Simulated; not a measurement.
Ni IV, configuration [Ar] 3d7 (the NIST ground configuration).

Calculated with a radial shooting solver on a logarithmic mesh with Libxc functionals: scalar-relativistic Kohn-Sham, PBE, spin-polarised, spherical densities, finite nucleus; open shells are filled with parallel spins first; Fermi nuclear charge, rms radius 3.7757 fm.

Energy parts (eV):
| part | energy |
|---|---|
| total | -41314.192 |
| kinetic | 41890.358 |
| electron-nucleus | -98177.822 |
| Hartree | 16668.061 |
| exchange-correlation | -1694.790 |

Orbitals (lengths in bohr, moments of r in powers of bohr):
| orbital | occ. | eigenvalue (eV) | <r^4> |
|---|---|---|---|
| 1s up | 1 | -8252.154 | 0.00003984 |
| 1s down | 1 | -8252.161 | 0.00003983 |
| 2s up | 1 | -1022.790 | 0.008746 |
| 2s down | 1 | -1020.973 | 0.008700 |
| 2p up | 3 | -885.4157 | 0.006579 |
| 2p down | 3 | -884.0498 | 0.006533 |
| 3s up | 1 | -152.1186 | 0.6232 |
| 3s down | 1 | -148.4368 | 0.6331 |
| 3p up | 3 | -112.2184 | 0.8304 |
| 3p down | 3 | -108.6053 | 0.8535 |
| 3d up | 5 | -48.5131 | 2.279 |
| 3d down | 2 | -45.0831 | 2.601 |

The highest occupied level is 3d down at -45.083 eV. Spin moment in Bohr magnetons: 3. The spin density at the nucleus is -0.986 e/bohr^3 (1s -0.033, 2s -2.140, 3s 1.187). For comparison, the ionisation energy in NIST's Atomic Spectra Database is 54.9 eV (semi-empirical). In exact Kohn-Sham theory the highest level is minus the ionisation energy, but local and semilocal functionals leave it too shallow, through self-interaction and a potential that decays too fast; potentials with the right tail come closer. Summed over all electrons, <r^2> = 13.01 bohr^2, which gives a Langevin (diamagnetic) susceptibility term of -10.3 x 10^-6 cm^3/mol. The density falls to 0.001 e/bohr^3 at r = 2.68 bohr.

Time and hardware: the calculation behind this took 0.14 s of wall time on one thread (processor not recorded).
